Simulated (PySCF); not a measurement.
Spectra and structures to be paired. Level of theory: PySCF, TDDFT CAM-B3LYP/def2-SVPD, vertical, gas phase, core orbitals frozen in the response. Geometries: GFN2-xTB; one conformer of each isolated species. Triplets are in the Tamm–Dancoff approximation. Ions are computed without counter-ions or solvent.

A. `[SiH2](N=C)[PH3+]`
B. `C1CC12C[SiH2]O[SiH2]2`
C. `C=C=C(C(=C)F)C`
D. `[H]/P=C(/F)c1ccccc1`
E. `C1[SiH2]N[SiH2][SiH2]1`

Lowest singlet levels (six at most, fewer where fewer were computed) with oscillator strengths:

1. 221 nm (f 0.001); 212 nm (f 0.003); 210 nm (f 0.776); 189 nm (f 0.008); 171 nm (f 0.002); 169 nm (f 0.018); T1 3.44 eV
2. 178 nm (f 0.006); 172 nm (f 0.013); 170 nm (f 0.009); 164 nm (f 0.007); 162 nm (f 0.023); 159 nm (f 0.018); T1 6.72 eV
3. 299 nm (f 0.439); 258 nm (f 0.009); 253 nm (f 0.012); 213 nm (f 0.148); 209 nm (f 0.030); 206 nm (f 0.008); T1 2.14 eV
4. 318 nm (f 0.000); 233 nm (f 0.029); 193 nm (f 0.003); 187 nm (f 0.060); 177 nm (f 0.006); 162 nm (f 0.000); T1 3.39 eV
5. 208 nm (f 0.000); 186 nm (f 0.007); 182 nm (f 0.006); 181 nm (f 0.039); 176 nm (f 0.010); 171 nm (f 0.041); T1 5.68 eV

Question: Which spectrum belongs to which structure?

Answer: 1 = C, 2 = B, 3 = D, 4 = A, 5 = E.
- A: S1 at 3.90 eV, HOMO→LUMO (94%); Löwdin shares by element: HOMO nitrogen 54%, carbon 16%, silicon 8%, hydrogen 6% or more; LUMO carbon 36%, nitrogen 28%, silicon 12%, hydrogen 5% or more (atoms not listed hold the other 18%); HOMO -13.04 and LUMO -4.58 eV; point group Cs, 2 of its 6 listed states under f = 0.0005.
- B: S1 at 6.98 eV, HOMO→LUMO (82%); Löwdin shares by element: HOMO carbon 64% (atoms not listed hold the other 36%); LUMO silicon 42%, oxygen 11%, hydrogen 8% or more (atoms not listed hold the other 40%); HOMO -9.16 and LUMO 0.94 eV.
- C: S1 at 5.60 eV, HOMO→LUMO+1 (35%), HOMO→LUMO+2 (32%), HOMO-1→LUMO (21%); Löwdin shares by element: HOMO carbon 79% or more (atoms not listed hold the other 21%); LUMO carbon 71% or more (atoms not listed hold the other 29%); HOMO -8.08 and LUMO 0.24 eV; point group Cs.
- D: S1 at 4.15 eV, HOMO→LUMO (96%); Löwdin shares by element: HOMO carbon 40% or more, phosphorus 32% (atoms not listed hold the other 28%); LUMO carbon 38% or more, phosphorus 30% (atoms not listed hold the other 32%); HOMO -7.81 and LUMO -1.27 eV.
- E: S1 at 5.95 eV, HOMO→LUMO (89%); Löwdin shares by element: HOMO nitrogen 52%, silicon 22% or more, hydrogen 7% or more (atoms not listed hold the other 20%); LUMO silicon 55%, carbon 7% (atoms not listed hold the other 38%); HOMO -8.55 and LUMO 0.67 eV.

Time and hardware: 5 timed runs behind this (TDDFT CAM-B3LYP/def2-SVPD; inputs of 11 to 17 atoms) took 13 s to 1.9 min of wall time each (median 50 s), on one thread of various Arm Neoverse and Intel Xeon processors (where recorded). Some hosts were shared with other jobs.
